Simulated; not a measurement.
Isoelectronic series with 71 electrons, each ion in its NIST ground configuration. Method: scalar-relativistic Kohn-Sham, PBE, spin-polarised, spherical densities, point nucleus; open shells are filled with parallel spins first (spin-orbit coupling, left out, can overturn this in heavy ions); computed with a radial shooting solver on a logarithmic mesh with Libxc functionals. Total energies (hartree) and orbital eigenvalues (eV) (* marks an orbital that is empty in some or all of the ions):

| ion | configuration | E (hartree) | 5d up | 6s down* | 6s up* |
|---|---|---|---|---|---|
| Lu | [Xe] 4f14 5d1 6s2 | -14563.3489 | -1.9493 | -4.3999 | -4.8444 |
| Au8+ | [Xe] 4f14 5d3 | -18995.0817 | -122.0132 | -94.9672 | -97.2199 |
| Am24+ | [Xe] 4f14 5d3 | -30174.4396 | -628.1106 | -485.4125 | -488.5661 |
| Lr32+ | [Xe] 4f14 5d3 | -37101.7891 | -995.4624 | -779.4380 | -783.1515 |

Estimate the row of Fr16+ ([Xe] 4f14 5d3).

Answer. E (hartree) -24174.9556; 5d up -336.0750; 6s down* -258.1577; 6s up* -260.8257.

Time and hardware: 5 timed runs behind this took 0.3 to 3 s of wall time each (median 0.3 s), on one thread of Arm Neoverse V2. The hosts were shared, so the times are rough.
